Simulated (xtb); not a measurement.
xtb input (GFN1-xTB):

```bash
xtb mol.xyz --gfn 1 --opt tight --chrg 0 --uhf 0
```
mol.xyz:
```
4

F      0.05224524    -0.11262813    -1.41362780
H     -0.00015039    -0.21968391    -0.48950320
F     -0.05488870     0.03424499     1.29652187
H      0.02394154     0.92513222     1.54345662
```

Output:

```
           -------------------------------------------------
          |                Calculation Setup                |
           -------------------------------------------------

molecular fragmentation (1/2 indicates fragments):
1122
# atoms in fragment 1/2:     2     2
 fragment masses (1/2) :       20.01       20.01
CMA distance (Bohr)    :   5.074
constraining FC (au)   :  0.0500

           -------------------------------------------------
          |                 G F N 1 - x T B                 |
           -------------------------------------------------

        Reference                      10.1021/acs.jctc.7b00118
      * Hamiltonian:
        H0-scaling (s, p, d)           1.850000    2.250000    2.000000
        zeta-weighting                 0.000000
      * Dispersion:
        s8                             2.400000
        a1                             0.630000
        a2                             5.000000
        s9                             0.000000
      * Repulsion:
        kExp                           1.500000
        rExp                           1.000000
      * Coulomb:
        alpha                          2.000000
        third order                    atomic
        anisotropic                    false
      * Halogen bond correction:
        rad-scale                      1.300000
        damping                        0.440000

          ...................................................
          :                      SETUP                      :
          :.................................................:
          :  # basis functions                  12          :
          :  # atomic orbitals                  12          :
          :  # shells                            8          :
          :  # electrons                        16          :
          :  # halogen bonds                     0          :
          :  max. iterations                   250          :
          :  Hamiltonian                  GFN1-xTB          :
          :  restarted?                      false          :
          :  GBSA solvation                  false          :
          :  PC potential                    false          :
          :  electronic temp.          300.0000000     K    :
          :  accuracy                    1.0000000          :
          :  -> integral cutoff          0.2500000E+02      :
          :  -> integral neglect         0.1000000E-07      :
          :  -> SCF convergence          0.1000000E-05 Eh   :
          :  -> wf. convergence          0.2000000E-04 e    :
          :  Broyden damping             0.4000000          :
          :  net charge                          0          :
          :  unpaired electrons                  0          :
          ...................................................

 iter      E             dE          RMSdq      gap      omega  full diag
[...]
      -------------------------------------------------------------
                  HL-Gap            0.2983301 Eh            8.1180 eV
             Fermi-level           -0.3550664 Eh           -9.6618 eV

 SCC (total)                   0 d,  0 h,  0 min,  0.001 sec
 SCC setup                      ...        0 min,  0.000 sec (  4.187%)
 Dispersion                     ...        0 min,  0.000 sec (  0.799%)
 classical contributions        ...        0 min,  0.000 sec (  0.340%)
 integral evaluation            ...        0 min,  0.000 sec ( 31.865%)
 iterations                     ...        0 min,  0.000 sec ( 12.226%)
 molecular gradient             ...        0 min,  0.000 sec ( 45.653%)
 printout                       ...        0 min,  0.000 sec (  4.233%)

         :::::::::::::::::::::::::::::::::::::::::::::::::::::
         ::                     SUMMARY                     ::
         :::::::::::::::::::::::::::::::::::::::::::::::::::::
         :: total energy             -11.327508655074 Eh    ::
         :: gradient norm              0.000106377855 Eh/a0 ::
         :: HOMO-LUMO gap              8.117974819804 eV    ::
         ::.................................................::
         :: SCC energy               -11.363504741431 Eh    ::
         :: -> electrostatic           0.049849588960 Eh    ::
         :: repulsion energy           0.036244890224 Eh    ::
         :: dispersion energy         -0.000248803867 Eh    ::
         :: halogen bond corr.         0.000000000000 Eh    ::
         :: add. restraining           0.000000000000 Eh    ::
         :: total charge              -0.000000000000 e     ::
         :::::::::::::::::::::::::::::::::::::::::::::::::::::

           -------------------------------------------------
          |                Property Printout                |
           -------------------------------------------------

    * Orbital Energies and Occupations

         #    Occupation            Energy/Eh            Energy/eV
      -------------------------------------------------------------
         1        2.0000           -0.8761732             -23.8419
         2        2.0000           -0.8029278             -21.8488
         3        2.0000           -0.6251329             -17.0107
         4        2.0000           -0.5755943             -15.6627
         5        2.0000           -0.5753311             -15.6556
         6        2.0000           -0.5475485             -14.8996
         7        2.0000           -0.5042318             -13.7208
         8        2.0000           -0.5042315             -13.7208 (HOMO)
         9                         -0.2059014              -5.6029 (LUMO)
        10                         -0.1030314              -2.8036
        11                          0.1507747               4.1028
        12                          0.2929120               7.9705
      -------------------------------------------------------------
                  HL-Gap            0.2983301 Eh            8.1180 eV
             Fermi-level           -0.3550664 Eh           -9.6618 eV

  Mulliken/CM5 charges         n(s)   n(p)   n(d)
     1F    -0.42834 -0.49475   1.826  5.603  0.000
     2H     0.39948  0.47482   0.601  0.000  0.000
     3F    -0.39078 -0.46682   1.816  5.575  0.000
     4H     0.41964  0.48676   0.580  0.000  0.000

Wiberg/Mayer (AO) data.
largest (>0.10) Wiberg bond orders for each atom

 ---------------------------------------------------------------------------
     #   Z sym  total        # sym  WBO       # sym  WBO       # sym  WBO
 ---------------------------------------------------------------------------
     1   9 F    0.819 --     2 H    0.806
     2   1 H    0.855 --     1 F    0.806
     3   9 F    0.878 --     4 H    0.821
     4   1 H    0.825 --     3 F    0.821
 ---------------------------------------------------------------------------

Topologies differ in total number of bonds
Writing topology from bond orders to xtbtopo.mol

 dipole moment from electron density (au)
     X       Y       Z
  -0.0193   0.6623   1.9139  total (Debye):    5.148

           -------------------------------------------------
          |                Geometry Summary                 |
           -------------------------------------------------

      molecular mass/u    :       40.0126878
   center of mass at/Å    :        0.0091057       0.0195313      -0.1585228
  moments of inertia/u·Å² :        0.2954137E-01   0.7298640E+02   0.7301595E+02
rotational constants/cm⁻¹ :        0.5706449E+03   0.2309695E+00   0.2308760E+00

 * 2 selected distances

     #   Z          #   Z                                           value/Å
     1   9 F        2   1 H                                       0.9331057 (max)
     3   9 F        4   1 H                                       0.9287896 (min)

 * 1 distinct bonds (by element types)

   Z      Z             #   av. dist./Å        max./Å        min./Å
Note: The following floating-point exceptions are signalling: IEEE_DENORMAL
normal termination of xtb
   1 H    9 F           2     0.9309477     0.9331057     0.9287896

optimized geometry written to: xtbopt.xyz

           -------------------------------------------------
          | TOTAL ENERGY              -11.327508655074 Eh   |
          | GRADIENT NORM               0.000106377855 Eh/α |
          | HOMO-LUMO GAP               8.117974819804 eV   |
           -------------------------------------------------

------------------------------------------------------------------------
------------------------------------------------------------------------
 total:
 SCF:
 ANC optimizer:
```
